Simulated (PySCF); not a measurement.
Compound: C₅H₁₅N₃Si.
SMILES with atom numbers: `[CH3:1][C:2]1([NH:3][Si:4]([CH3:5])([NH2:6])[NH2:7])[CH2:8][CH2:9]1`

Geometry (GFN2-xTB, Å), atoms numbered from 1 in this order:
```
atom  x, y, z in Å
C1    -2.4150    0.5475   -0.6686
C2    -1.3447   -0.3839   -0.1315
N3    -0.1915   -0.4590   -0.9630
Si4    1.3896    0.1099   -0.6143
C5     1.3245    1.8673    0.1129
N6     2.1777   -0.8667    0.5858
N7     2.1807   -0.0499   -2.1572
C8    -1.7821   -1.6251    0.6006
C9    -1.1630   -0.4809    1.3513
H10   -2.7424    0.2174   -1.6538
H11   -2.0105    1.5536   -0.7618
H12   -3.2755    0.5737   -0.0056
H13   -0.3366   -1.0028   -1.7981
H14    0.8976    2.5666   -0.5995
H15    0.7139    1.8980    1.0081
H16    2.3134    2.2313    0.3755
H17    2.2605   -1.8526    0.3937
H18    3.0379   -0.5307    0.9874
H19    1.7623    0.4176   -2.9450
H20    3.1746    0.1101   -2.1745
H21   -2.8384   -1.8138    0.7203
H22   -1.1860   -2.5155    0.4737
H23   -0.1604   -0.6137    1.7216
H24   -1.7984    0.1216    1.9830
```

Definitions: NICS(0) = −σiso at the ring centroid; NICS(1) = −σiso and NICS(1)zz = −σzz at ±1 Å along the ring normal z. Level: GIAO PBE0/pcSseg-1 (PySCF, non-relativistic, gas phase) on the GFN2-xTB geometry, one conformer.

Ring bond lengths (Å), with Mayer bond orders in brackets: C2–C8 1.506 (0.94), C8–C9 1.502 (0.95), C9–C2 1.497 (0.96).

**Question.** Give the NICS values of each ring in ppm.

**Answer.** 
| ring | type | NICS(0) | NICS(1), two faces | NICS(1)zz, two faces | rms pucker (Å) | centre to ring atoms, mean (Å) |
| --- | --- | --- | --- | --- | --- | --- |
| C2–C8–C9 | 3-membered carbocycle; formal bonds all single | -43.4 | -8.8 / -7.0 | -23.4 / -20.1 | 0.00 | 0.87 |

**Question.** What do they say, and how far can they be read as aromaticity?

**Answer.** 
- C2–C8–C9: mean NICS(1)zz -21.8 ppm, shielded. C2, C8, C9 have four or more neighbours, and the NICS criterion for π rings isn't applied. The two faces differ by 3.3 ppm, so no symmetry operation interchanges them. NICS(0) lies 36 ppm below the mean NICS(1).

**Question.** List the ring angles and the Hirshfeld charges of the ring atoms.

**Answer.** 
- C2–C8–C9: C2 60.0° (+0.055 e), C8 59.7° (-0.103 e), C9 60.3° (-0.097 e); sum 180.0° against 180° for a flat convex ring.

**Question.** How shielded are the nuclei of the rings and their hydrogens (means over atoms taken as equivalent)?

**Answer.** 
| atoms | environment | σ isotropic (ppm) |
| --- | --- | --- |
| C2 | sp3 carbon bound to nitrogen | 155.7 |
| C8 (×2) | three-membered-ring carbon | 170.0 |
| H21 (×2) | methylene hydrogen | 31.39 |
| H22 (×2) | methylene hydrogen | 30.52 |

Time: 98 s of wall time; peak memory 0.98 GiB. Hardware: one thread, Arm Neoverse N1 (aarch64) (shared host). This is the whole shielding run at PBE0/pcSseg-1, SCF included.
